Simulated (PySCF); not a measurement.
Spectra and structures to be paired. Theory: PySCF 2.14.0, density-fitted response routines, TDDFT PBE0/def2-SVPD, vertical, gas phase, core orbitals frozen in the response. Geometries: GFN2-xTB; one conformer of each isolated species. Triplets are in the Tamm–Dancoff approximation. Ions are computed without counter-ions or solvent.

A. `O=C1OCC=C1CF`
B. `C=Cc1pcoc1C`
C. `C[n+]1ccoc1OC(F)F`
D. `CCC(F)(F)C(=O)Cl`
E. `O=Cc1cc2occc2o1`

Lowest singlet levels (six at most, fewer where fewer were computed) with oscillator strengths:

1. 337 nm (f 0.000); 289 nm (f 0.577); 230 nm (f 0.030); 213 nm (f 0.041); 199 nm (f 0.007); 194 nm (f 0.007); T1 2.55 eV
2. 245 nm (f 0.000); 196 nm (f 0.298); 184 nm (f 0.006); 163 nm (f 0.001); 163 nm (f 0.000); 160 nm (f 0.000); T1 4.05 eV
3. 273 nm (f 0.074); 239 nm (f 0.035); 229 nm (f 0.100); 216 nm (f 0.012); 211 nm (f 0.416); 203 nm (f 0.010); T1 3.18 eV
4. 254 nm (f 0.002); 202 nm (f 0.002); 183 nm (f 0.026); 170 nm (f 0.010); 164 nm (f 0.004); 154 nm (f 0.008); T1 4.29 eV
5. 200 nm (f 0.200); 174 nm (f 0.081); 163 nm (f 0.012); 146 nm (f 0.117); 144 nm (f 0.293); 142 nm (f 0.007); T1 4.37 eV

Question: Match each spectrum to its molecule.

Answer: 1 = E, 2 = A, 3 = B, 4 = D, 5 = C.
- A: S1 at 5.05 eV, HOMO-1→LUMO (97%); Löwdin shares by element: HOMO (one of a set within 0.03 eV) carbon 57% or more, oxygen 16% or more (atoms not listed hold the other 27%); LUMO carbon 63% or more, oxygen 13% or more (atoms not listed hold the other 24%); HOMO -8.33 and LUMO -1.48 eV; point group Cs, 3 of its 6 listed states under f = 0.0005.
- B: S1 at 4.54 eV, HOMO→LUMO (87%); Löwdin shares by element: HOMO carbon 68% or more (atoms not listed hold the other 32%); LUMO carbon 42% or more, phosphorus 32% (atoms not listed hold the other 26%); HOMO -6.48 and LUMO -1.04 eV; point group Cs.
- C: S1 at 6.20 eV, HOMO→LUMO (96%); Löwdin shares by element: HOMO carbon 52% or more, oxygen 12% or more, nitrogen 12% (atoms not listed hold the other 24%); LUMO carbon 33% or more, oxygen 32%, nitrogen 17% (atoms not listed hold the other 18%); HOMO -12.64 and LUMO -5.63 eV.
- D: S1 at 4.88 eV, HOMO→LUMO (96%); Löwdin shares by element: HOMO oxygen 48%, chlorine 19%, carbon 18% or more (atoms not listed hold the other 16%); LUMO carbon 45% or more, oxygen 33%, chlorine 12%; HOMO -9.06 and LUMO -1.99 eV.
- E: S1 at 3.68 eV, HOMO-1→LUMO (95%); Löwdin shares by element: HOMO carbon 61% or more (atoms not listed hold the other 39%); LUMO carbon 43% or more, oxygen 18% or more (atoms not listed hold the other 38%); HOMO -6.70 and LUMO -2.14 eV; point group Cs, 1 of its 6 listed states under f = 0.0005.

Timing: 5 timed runs behind this (TDDFT PBE0/def2-SVPD; inputs of 13 to 16 atoms) needed 25 to 90 s of wall time each (median 68 s), on one thread of various Arm Neoverse and Intel Xeon processors (where recorded). Some hosts were shared with other jobs, which can slow a run.
